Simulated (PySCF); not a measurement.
Computed with PBE-D3(BJ)/def2-TZVP // PBE0-D4/def2-SVP in PySCF. All species are isolated molecules in the gas phase. One relaxed conformer stands for a flexible species; it need not be the lowest. Excitations are Tamm–Dancoff values on a coarser integration grid. The basis has no diffuse functions, so Rydberg states are missing or too high.

Reference species: [In(F)3(H2O)] (neutral, multiplicity 1).

- T1 excitation (TDA) = 4.89 eV
- LUMO = -3.46 eV

Changed species: [In(F)3(N(CH3)3)] (adduct with N(CH3)3; the reference has adduct with H2O).

Problem. Give the shifts of the T1 excitation (TDA) and LUMO.

Solution. the T1 excitation (TDA) drops by 0.29 eV, to 4.60 eV; the LUMO goes up by 0.77 eV, to -2.69 eV.
